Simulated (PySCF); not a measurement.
C5H4O2, SMILES C=C=C1OC=CO1. Atoms are numbered in the order given.

```xyz
11

C      0.0000     0.0000     2.9031
C      0.0000     0.0000     1.5921
C      0.0000     0.0000     0.2753
O      0.0000     1.1265    -0.5265
C      0.0000     0.6681    -1.8289
C      0.0000    -0.6681    -1.8289
O      0.0000    -1.1265    -0.5265
H      0.9312     0.0000     3.4885
H     -0.9312     0.0000     3.4885
H      0.0000     1.4155    -2.6147
H      0.0000    -1.4155    -2.6147
```

The structure is a stationary point at TPSSh-D3(BJ)/def2-SVP. The structure was generated by enumeration, and PubChem lists no compound with its InChIKey, so it may never have been made.

Level of theory: PBE/def2-TZVP in PySCF.

ESP charges are fitted to the potential on shells at 1.4 to 2.0 van der Waals radii. Atomic charges (e):

```
atom  meta-Löwdin  ESP fit
----  -----------  -------
C1          -0.23    -0.30
C2          -0.13    -0.31
C3           0.31     0.55
O4          -0.26    -0.19
C5           0.00    -0.17
C6           0.00    -0.17
O7          -0.26    -0.19
H8           0.13     0.17
H9           0.13     0.17
H10          0.16     0.22
H11          0.16     0.22
```

Computed Mayer and Wiberg (Löwdin basis) orders of the bonds:
| bond | Mayer | Wiberg |
|---|---|---|
| C1–C2 | 1.95 | 2.20 |
| C2–C3 | 1.79 | 1.90 |
| C3–O4 | 1.06 | 1.46 |
| O4–C5 | 1.06 | 1.49 |
| C5–C6 | 1.83 | 2.01 |
| C3–O7 | 1.06 | 1.46 |
| C6–O7 | 1.06 | 1.49 |
| C1–H8 | 0.93 | 0.87 |
| C1–H9 | 0.93 | 0.87 |
| C5–H10 | 0.95 | 0.87 |
| C6–H11 | 0.95 | 0.87 |
